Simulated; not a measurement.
The numbers below are computed, except where a source is named.
Task: These are the eigenvalues of the occupied orbitals of an atom or ion with whole-number occupations (eV). Code: a radial shooting solver on a logarithmic mesh with Libxc functionals. Model: non-relativistic Kohn-Sham, PBEsol, spin-polarised, spherical densities, point nucleus.

| orbital | eigenvalue |
|---|---|
| 1s up | -145561.3 |
| 1s down | -145561.3 |
| 2s up | -26184.71 |
| 2s down | -26184.63 |
| 2p up | -25485.14 |
| 2p down | -25485.07 |
| 3s up | -7008.209 |
| 3s down | -7008.168 |
| 3p up | -6651.753 |
| 3p down | -6651.714 |
| 3d up | -5984.663 |
| 3d down | -5984.608 |
| 4s up | -1952.392 |
| 4s down | -1952.333 |
| 4p up | -1777.468 |
| 4p down | -1777.405 |
| 4d up | -1448.449 |
| 4d down | -1448.376 |
| 4f up | -984.8680 |
| 4f down | -984.7994 |
| 5s up | -466.3045 |
| 5s down | -466.1759 |
| 5p up | -390.5035 |
| 5p down | -390.3732 |
| 5d up | -253.0334 |
| 5d down | -252.8884 |
| 5f up | -78.7676 |
| 5f down | -78.5339 |
| 6s up | -72.8315 |
| 6s down | -71.8987 |
| 6p up | -48.6433 |
| 6p down | -47.5880 |
| 6d up | -11.9890 |
| 6d down | -10.6192 |
| 7s up | -6.0881 |
| 7p up | -2.4392 |

Which element is it, and in what charge state? The configuration may be excited. Open shells, if any, are filled with parallel spins first.

Result: Z = 110, darmstadtium, charge 0: Ds in [Rn] 5f14 6d8 7s1 7p1. The list shows which subshells hold electrons but not how many an open one holds; the 1s level, -5349.3 hartree, gives Z - s = 103.4 by -(Z - s)^2/2, which with screening narrows Z to a few neighbours, and the depths of the outer levels then fix element, charge and occupations together.

Timing: the run behind this took 0.33 s on one thread (processor not recorded).
